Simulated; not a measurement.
Calculated with an electronic-structure code (gas phase, PBE0-D4/def2-TZVP geometries, no zero-point term in ΔE). CCSD(T)/CBS adds triple-zeta CCSD(T) − MP2 to the extrapolated MP2 energy (def2 sets, frozen cores). DFT in def2-TZVPP. B3LYP here is the variant with VWN-RPA as its local correlation; programs differ in this. For Ge outer-core shells are correlated without core-valence functions, which leaves a few kJ/mol of doubt a bond. Scalar relativity is left out up to krypton. One conformer a species, not always the lowest. Close contacts that the SMILES don't draw, and that count in the energies: B···Cl 2.43 Å in `CC(Cl)BCl`; Cl···B 2.30 Å in `CBC(C)Cl`.

Consider the redistribution: `CC(Cl)BCl` + `[CH3][GeH]([Cl])[C]#N` → `CBC(C)Cl` + `N#[C][GeH]([Cl])[Cl]`.

| level | ΔE (kJ/mol) |
| --- | --- |
| r2SCAN-D4 | 24.4 |
| PBE0-D4 | 24.5 |
| B3LYP-D4 | 24.7 |
| r2SCAN | 24.7 |
| HF/def2-QZVPP | 26.0 |
| SCS-MP2/def2-QZVPP | 29.5 |
| HF/CBS(def2) | 25.9 |
| CCSD/CBS(def2) | 29.8 |

**Question.** What does CCSD(T)/CBS give? (An estimate is asked.)

**Answer.** The program gave: +29.7 kJ/mol. The listed levels differ from it by -5.3, -5.2, -5.0, -5.0, -3.7, -0.2, -3.8, 0.1 kJ/mol.

Largest T1 diagnostic among the species: 0.011.

In def2-TZVPP, CCSD(T) changes the Hartree–Fock value by +3.4 kJ/mol (the triples alone add −0.1 kJ/mol) and MP2 changes it by +4.2 kJ/mol.

CCSD(T)/CBS has its own doubt, a few kJ/mol and more with outer-core shells, so smaller differences from it don't rank the levels.

Wall-clock times of runs on species here (6 to 13 atoms): PBE0-D4/def2-TZVPP single point (4 runs), 1.1 to 5.5 s each; B3LYP-D4/def2-TZVPP single point (4 runs), 1.6 to 9.5 s each; PBE0-D4/def2-TZVP relaxation (4 runs), 7.5 to 46 s each; CCSD(T)/def2-TZVPP single point (4 runs), 27 s to 5.8 min each. They ran on 4 threads of various AMD EPYC and Arm Neoverse processors. The hosts were shared, so the times are rough. The program was a development build.
